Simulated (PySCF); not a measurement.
Structure and largest two-photon cross section among the few lowest singlets (linear parallel light, single beam, Lorentzian half width 0.1 eV, states within 0.08 eV summed)

Level of theory: TDDFT CAM-B3LYP/aug-cc-pVDZ excited states, vertical, gas phase in PySCF 2.14.0. Geometry: PBE0-D3(BJ)/def2-SVP.

Each molecule in one low-energy conformer.

The calculation is non-relativistic, which matters for the atoms heavier than Zn.

(1) How does the largest two-photon cross section among the few lowest singlets (linear parallel light, single beam, Lorentzian half width 0.1 eV, states within 0.08 eV summed) change along this series?
- C=C(C)c1ccc(Cl)cc1 (H on C replaced by isopropenyl)
- C[S@](=O)c1ccc(Cl)cc1 (H on C replaced by SOCH3)
- Fc1ccc(Cl)cc1 (H on C replaced by F)
- CCc1ccc(Cl)cc1 (H on C replaced by C2H5)
- C=Cc1ccc(Cl)cc1 (H on C replaced by vinyl)
- Clc1ccc(Br)cc1 (H on C replaced by Br)
- C#Cc1ccc(Cl)cc1 (H on C replaced by ethynyl)
- Clc1ccc(C2CC2)cc1 (H on C replaced by cPr)
- CNc1ccc(Cl)cc1 (H on C replaced by NHCH3)
- Cc1ccc(Cl)cc1 (H on C replaced by CH3)
- OCc1ccc(Cl)cc1 (H on C replaced by CH2OH)

Answers

(1) 
```csv
molecule,S1 (eV),f(S1),largest σ (GM),at photon λ (nm)
C=C(C)c1ccc(Cl)cc1,4.92,0.193,1.5,393
C[S@](=O)c1ccc(Cl)cc1,5.12,0.025,5.9,402
Fc1ccc(Cl)cc1,5.15,0.020,0.1,376
CCc1ccc(Cl)cc1,5.19,0.006,0.7,375
C=Cc1ccc(Cl)cc1,4.77,0.274,1.4,425
Clc1ccc(Br)cc1,5.07,0.006,0.8,394
C#Cc1ccc(Cl)cc1,5.00,0.001,0.9,410
Clc1ccc(C2CC2)cc1,5.06,0.012,1.8,385
CNc1ccc(Cl)cc1,4.49,0.042,1.3,468
Cc1ccc(Cl)cc1,5.16,0.007,0.4,379
OCc1ccc(Cl)cc1,5.17,0.005,1.4,380
```
The largest two-photon cross section among the few lowest singlets (linear parallel light, single beam, Lorentzian half width 0.1 eV, states within 0.08 eV summed) is lowest for Fc1ccc(Cl)cc1 and highest for C[S@](=O)c1ccc(Cl)cc1.

Time and hardware: 11 timed runs behind this (inputs of 12 to 19 atoms) took 45 s to 2.7 min of wall time each (median 94 s), on one thread of Arm Neoverse V1 or Arm Neoverse V2. The hosts were shared with other jobs.
